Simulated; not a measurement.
Values are calculated unless marked as measured or tabulated.
All-electron atom: Ar in [Ar]. Code: a radial shooting solver on a logarithmic mesh with Libxc functionals. Model: Dirac Kohn-Sham, BP86, spin-unpolarised, spherical densities, point nucleus.

Unscreened Slater integrals over Kohn-Sham orbitals (eV). Large and small components are both included.

integral,value
"F0(3p3/2,3p3/2)",14.866
"F2(3p3/2,3p3/2)",7.3134
"F0(3p3/2,3p1/2)",14.912
"G2(3p3/2,3p1/2)",7.3356
"F0(3p3/2,3s1/2)",16.034
"G1(3p3/2,3s1/2)",10.432
"F0(3p3/2,2p3/2)",20.599
"F2(3p3/2,2p3/2)",3.3690
"G0(3p3/2,2p3/2)",1.3074
"G2(3p3/2,2p3/2)",1.3160
"F0(3p1/2,3p1/2)",14.959
"F0(3p1/2,3s1/2)",16.091
"G1(3p1/2,3s1/2)",10.487
"F0(3p1/2,2p3/2)",20.718
"G2(3p1/2,2p3/2)",1.3224
"F0(3s1/2,3s1/2)",17.483
"F0(3s1/2,2p3/2)",23.414
"G1(3s1/2,2p3/2)",1.7112
"F0(2p3/2,2p3/2)",66.072
"F2(2p3/2,2p3/2)",30.743

The calculation behind this needed 0.1 s of wall time on one thread (processor not recorded).
